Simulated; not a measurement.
Species: the protactinium ion Pa5+. Configuration: [Hg] 5f(up 1, down 1) 6p(up 2, down 2) (spins set by hand, not the high-spin state).

Calculated with a radial shooting solver on a logarithmic mesh with Libxc functionals: scalar-relativistic Kohn-Sham, PBE, spin-polarised, spherical densities, point nucleus.

Energy parts (eV):
part                       energy
total                  -740162.57
kinetic                 867714.21
electron-nucleus      -1867060.50
Hartree                 271730.98
exchange-correlation    -12547.26

Orbitals (lengths in bohr, moments of r in powers of bohr; r(max) is where P^2 peaks):
orbital  occ.  eigenvalue (eV)      <r^2>    r(max)   <1/r>
1s          2        -113105.4  0.0002694  0.008273   120.7
2s          2        -21099.76   0.004033   0.04907   28.41
2p          6        -17590.96   0.003591   0.04184   23.82
3s          2        -5343.824    0.02584    0.1388   10.48
3p          6        -4367.548    0.02763    0.1414   9.182
3d         10        -3509.254    0.02299    0.1156   8.530
4s          2        -1388.610     0.1197    0.3095   4.565
4p          6        -1069.724     0.1395    0.3304   4.023
4d         10        -744.8107     0.1526    0.3337   3.634
4f         14        -398.6347     0.1538    0.2908   3.287
5s          2        -344.0807     0.5190    0.6459   2.047
5p          6        -246.2755     0.6607    0.7178   1.766
5d         10        -142.2965     0.9265    0.8145   1.461
5f          2         -49.4843      2.186     1.084  0.9519
6s          2         -93.0612      2.399     1.369  0.8959
6p          4         -67.9070      3.373     1.607  0.7419

The highest occupied level is 5f at -49.484 eV. The density falls to 0.001 e/bohr^3 at r = 3.33 bohr. Summed over all electrons, <r^2> = 42.16 bohr^2, which gives a Langevin (diamagnetic) susceptibility term of -33.4 x 10^-6 cm^3/mol.

The calculation behind this took 0.28 s on one thread (processor not recorded).
